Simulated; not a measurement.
W2(Me)6 (C6H18W2). The state is a singlet with charge 0. Geometry r2SCAN-D4/def2-SVP; atoms count from 1.

```xyz
26

W    -0.347    0.221   -1.077
C    -0.596   -1.699   -1.914
C    -2.135    1.305   -0.803
C     1.250    1.337   -1.885
W     0.346   -0.221    1.077
C    -1.230    0.529    2.261
C     2.158    0.848    1.236
C     0.552   -2.319    1.104
H    -0.770   -1.615   -3.006
H    -1.522   -2.101   -1.452
H     0.198   -2.444   -1.731
H    -1.816    2.311   -0.456
H    -2.855    0.926   -0.057
H    -2.653    1.430   -1.775
H     1.677    2.143   -1.265
H     0.958    1.753   -2.871
H     2.063    0.600   -2.055
H    -0.934    0.524    3.330
H    -2.060   -0.197    2.135
H    -1.635    1.523    2.004
H     2.873    0.771    0.399
H     2.673    0.577    2.180
H     1.861    1.916    1.306
H    -0.253   -2.920    0.648
H     1.475   -2.529    0.523
H     0.719   -2.668    2.143
```

In the def2 sets W takes a core potential; there is no spin–orbit coupling. The restricted singlet is unstable towards broken spin symmetry in Hartree–Fock (as tested in another run); at PBE0-D4/def2-TZVP this wasn't settled.

**Question.** Estimate the Mulliken populations from the PBE0/def2-TZVP orbitals of the program.

**Answer.** 
```tsv
atom	charge (e)	d electrons
W1	0.77	4.28
C2	-0.71	–
C3	-0.71	–
C4	-0.71	–
W5	0.77	4.28
C6	-0.71	–
C7	-0.71	–
C8	-0.71	–
H9	0.14	–
H10	0.16	–
H11	0.16	–
H12	0.16	–
H13	0.16	–
H14	0.14	–
H15	0.16	–
H16	0.14	–
H17	0.16	–
H18	0.14	–
H19	0.16	–
H20	0.16	–
H21	0.16	–
H22	0.14	–
H23	0.16	–
H24	0.16	–
H25	0.16	–
H26	0.14	–
```
Mulliken values and Mayer orders depend strongly on the basis.

**Question.** And the Mayer bond orders between bonded heavy atoms (over 0.3)?

**Answer.** W1–C2 0.95 (2.11 Å); W1–C3 0.95 (2.11 Å); W1–C4 0.95 (2.11 Å); W1–W5 2.68 (2.31 Å); W5–C6 0.95 (2.11 Å); W5–C7 0.95 (2.11 Å); W5–C8 0.95 (2.11 Å).
